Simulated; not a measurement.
A set of 12 reactions (ligand exchange), with CCSD(T)/CBS values in kJ/mol:

```tsv
reaction	ΔE
`NB(O)[SiH](F)F` + `NCF` → `NB(O)NCF` + `F[SiH2]F`	-105.3
`[CH3][SnH2][Zn][F]` + `C=N` → `C=[N][SnH2][CH3]` + `[F][ZnH]`	77.9
`B[SiH]([GeH3])C#N` + `[SH][GeH3]` → `[GeH3][S][GeH3]` + `B[SiH2]C#N`	-25.1
`[OH][GeH]([Cl])[Br]` + HCl → `[Cl][GeH]([Cl])[Br]` + H₂O	-31.0
`[CH3][Sn]([NH2])([F])[F]` + H–F → `[CH3][Sn]([F])([F])[F]` + NH₃	-45.6
`C[O][Mo]([OH])([F])([F])([F])[O]C` + H–F → `C[O][Mo]([OH])([F])([F])([F])[F]` + CH₃OH	24.3
`F[SiH](F)N[SiH2]Cl` + `[SiH3]N[SiH2]Cl` → `[SiH3]N([SiH2]Cl)[SiH2]Cl` + `N[SiH](F)F`	2.8
`[F][Mo]([F])([F])([F])([F])[Cl]` + H–F → `[F][Mo]([F])([F])([F])([F])[F]` + HCl	-17.8
`CB(O)[SiH2][AlH2]` + `N[SiH2]O[SiH3]` → `[AlH2][NH][SiH2]O[SiH3]` + `CB(O)[SiH3]`	-96.4
`[CH3][Al]([F])[CH2]N` + H₂S → `[CH3][Al]([F])[SH]` + CH₃NH₂	-144.1
`[CH3][GeH2][NH][SiH3]` + CH₃SH → `C[S][GeH2][CH3]` + `N[SiH3]`	-32.7
`C[B](C)[GaH2]` + CH₃SH → `CSB(C)C` + `[GaH3]`	-111.5
```

Gas-phase electronic energies from the program, PBE0-D4/def2-TZVP geometries. CCSD(T)/CBS is the MP2 limit (def2-TZVPP, def2-QZVPP) plus CCSD(T) − MP2 in def2-TZVPP, frozen cores. This one scheme is used for every species. DFT in def2-TZVPP. B3LYP here is the variant with VWN-RPA as its local correlation; programs differ in this. def2 core potentials past Kr. For Br, Ga, Ge, Mo, Sn outer-core shells are correlated without core-valence functions, which leaves a few kJ/mol of doubt a bond. Scalar relativity is left out up to krypton. One conformer a species, not always the lowest.

Problem. Give the mean, mean absolute and largest difference (level minus CCSD(T)/CBS, kJ/mol) for: r2SCAN-D4, PBE0-D4, B3LYP-D4, ωB97M-V, B3LYP, HF/def2-TZVPP, MP2/def2-TZVPP, CCSD/def2-TZVPP, CCSD(T)/def2-TZVPP, HF/def2-QZVPP, SCS-MP2/def2-QZVPP, HF/CBS(def2), MP2/CBS(def2), CCSD/CBS(def2). (Best estimate.)

Solution. Computed: 
| level | mean | mean absolute | largest |
| --- | --- | --- | --- |
| r2SCAN-D4 | -3.0 | 6.6 | -19.0 |
| PBE0-D4 | 0.5 | 6.2 | 16.1 |
| B3LYP-D4 | -1.5 | 4.6 | -14.7 |
| ωB97M-V | -4.2 | 5.4 | -20.0 |
| B3LYP | -1.1 | 8.0 | -25.4 |
| HF/def2-TZVPP | -8.0 | 12.8 | -31.1 |
| MP2/def2-TZVPP | -1.9 | 5.9 | -11.3 |
| CCSD/def2-TZVPP | -1.5 | 4.4 | -15.1 |
| CCSD(T)/def2-TZVPP | -0.8 | 3.6 | -10.0 |
| HF/def2-QZVPP | -8.4 | 13.5 | -32.3 |
| SCS-MP2/def2-QZVPP | -2.8 | 4.0 | -10.3 |
| HF/CBS(def2) | -8.5 | 13.6 | -32.4 |
| MP2/CBS(def2) | -1.1 | 6.0 | 14.7 |
| CCSD/CBS(def2) | -0.7 | 2.4 | -8.0 |

The largest T1 diagnostic in the set is 0.025, for `[F][Mo]([F])([F])([F])([F])[Cl]` (customary mark 0.02).

CCSD(T)/CBS is a level of theory with its own doubt, and the functionals carry their triple-zeta basis error, so these figures describe this set and don't rank the functionals.

Wall times of runs on species here (2 to 16 atoms): PBE0-D4/def2-TZVPP single point (44 runs), 0.15 to 9 s each on 2 to 5 threads, plus one NVIDIA H100 GPU for 3 of the runs; B97M-V/def2-TZVPP single point (41 runs), 0.45 to 16 s each on 2 to 5 threads, plus one NVIDIA H100 GPU for 2 of the runs; MP2/def2-QZVPP single point (30 runs), 4.9 to 43 s each on 2 to 5 threads, plus one NVIDIA H100 GPU for 4 of the runs; PBE0-D4/def2-TZVP vibrational analysis (41 runs), 0.8 s to 5.2 min each on 2 to 5 threads, plus one NVIDIA H100 GPU for 3 of the runs. They ran on various AMD EPYC, Arm Neoverse and Intel Xeon processors (where recorded). Some hosts and some GPUs were shared with other jobs. The program was a development build.
